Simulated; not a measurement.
Program: an electronic-structure code.

Input file:

```yaml
crystal:
  periodic: [false, false, false]
  atoms:
    - { symbol: C, position_ang: [-1.585897, -0.161594, -0.591947] }
    - { symbol: C, position_ang: [-0.222329, -0.874965, -0.663358] }
    - { symbol: Al, position_ang: [-0.140469, -2.612181, 0.255039] }
    - { symbol: Al, position_ang: [1.337248, 0.244256, -0.221481] }
    - { symbol: Si, position_ang: [1.019069, 2.474168, 0.787989] }
    - { symbol: H, position_ang: [-1.606106, 0.788306, -1.153072] }
    - { symbol: H, position_ang: [-1.851695, 0.084396, 0.449239] }
    - { symbol: H, position_ang: [-2.410893, -0.778826, -0.985922] }
    - { symbol: H, position_ang: [0.046457, -1.171587, -1.705316] }
    - { symbol: H, position_ang: [1.02612, -3.646877, -0.097332] }
    - { symbol: H, position_ang: [-1.237279, -2.975461, 1.362722] }
    - { symbol: H, position_ang: [2.805897, -0.33118, -0.506264] }
    - { symbol: H, position_ang: [-0.06499, 3.258871, 0.099327] }
    - { symbol: H, position_ang: [0.598376, 2.33684, 2.228569] }
    - { symbol: H, position_ang: [2.264691, 3.315134, 0.771208] }
magnetization:
  spin_polarized: true
  initial_magnetization: 1
basis:
  gaussian: { orbitals: cc-pVDZ }
hamiltonian:
  xc: pbe0
neb:
  order_check: false
  images: 5
  f_tol: 0.05
  max_iterations: 8
  initial_path: idpp
  final_atoms:
    - { symbol: C, position_ang: [-1.50160108, -0.10923371, -0.79661245] }
    - { symbol: C, position_ang: [-0.1672929, -0.87277757, -0.69159999] }
    - { symbol: Al, position_ang: [-0.27122095, -2.58194494, 0.27762993] }
    - { symbol: Al, position_ang: [1.37223038, 0.20197593, -0.09860531] }
    - { symbol: Si, position_ang: [1.00546066, 2.42419283, 0.9106566] }
    - { symbol: H, position_ang: [-1.42832794, 0.80116927, -1.41536967] }
    - { symbol: H, position_ang: [-1.85329798, 0.21514438, 0.196462] }
    - { symbol: H, position_ang: [-2.31242634, -0.71990279, -1.22872162] }
    - { symbol: H, position_ang: [0.20201778, -1.21891993, -1.68619626] }
    - { symbol: H, position_ang: [0.9028982, -3.65763163, 0.12978905] }
    - { symbol: H, position_ang: [-1.52979293, -2.88290169, 1.2205425] }
    - { symbol: H, position_ang: [2.84736528, -0.40587165, -0.2520776] }
    - { symbol: H, position_ang: [0.43764394, 2.27470204, 2.29813518] }
    - { symbol: H, position_ang: [2.26188317, 3.23908598, 1.03494967] }
    - { symbol: H, position_ang: [0.01266069, 3.24221348, 0.13041896] }
```

Launched with:

```bash
$ dft run input.yaml --threads 2 --pin off --max-ram 3072MiB --backend cpu --events-out ev --progress --plain --runs-dir out
```

Problem. Does this input run?

Solution. The program refused the input.

```
Error: a molecule whose nuclei and cores have a total charge of 62 cannot have a net charge of 0 together with 1 unpaired electrons
```

Timing: the PBE0/cc-pVDZ path search behind this (15 atoms in its input) lasted 0.04 s of wall time on 2 threads of Intel Xeon Platinum 8581C (Emerald Rapids), with a peak memory of 0.052 GiB. The host was shared, so the time is rough. The program was a development build.
